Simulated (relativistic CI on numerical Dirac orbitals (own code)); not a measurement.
**Cn²⁸⁺: q coefficients and field-shift factors**

Method of calculation: Dirac-Coulomb-Breit CI, separate exchange-only KLI orbitals for each configuration, derivatives by finite differences, unscaled Slater integrals, QED left out (own radial code, finite nucleus).

CI space (outside the closed core [Xe] 4f14 5d10): 5f4.6s2, 5f6, 5f5.6s, 5f3.6s2.7s, 5f2.6s2.7s2. The list is cut by size and lacks configurations that can hold low levels.

With x = (α/α₀)² − 1 an excitation energy changes as ω = ω₀ + qx; K = 2q/ω₀ is the relative enhancement. Terms are leading LS components, so labels can repeat. The field-shift factor is F = δν/δ⟨r²⟩ for the transition from the lowest level.

Lowest level 5f5.6s 5G°_2.

```tsv
Level	ω₀ (cm⁻¹)	q (cm⁻¹)	F (GHz/fm²)
5f5.6s 5G°_3	10789.2	5092	-41.8
5f6 5D_0	12424.2	1.441e+06	-10400
5f4.6s2 5I_4	17470.5	-1.53e+06	10900
5f4.6s2 3F_2	41200.1	-1.524e+06	10800
5f5.6s 7H°_4	48734.5	50710	52
5f5.6s 7H°_3	49615.3	46790	36.3
5f5.6s 7F°_2	50498.9	45050	54.7
5f5.6s 7F°_1	53627.7	46560	59.7
5f5.6s 7F°_0	57472.1	49660	68.1
5f6 5D_1	58055.3	1.409e+06	-10600
5f4.6s2 5I_5	66994.5	-1.429e+06	10800
5f5.6s 7H°_5	67498.5	58820	64.7
5f5.6s 5H°_3	70178.7	65430	-106
```

At this charge transitions that keep the count of f electrons are usually good to a few per cent. Terms inside the open d or f shell come out 10 to 20 % too wide with unscaled integrals. Levels that differ in their count of f electrons can be misplaced by several ten thousand cm⁻¹, since the correlation energy of f electrons is missing or only estimated; rates across such gaps can be off by orders of magnitude.

**Question.** Which transition from the lowest level has the largest |K|?

**Answer.** 5f6 5D_0 at 12424.2 cm⁻¹, K = 232.
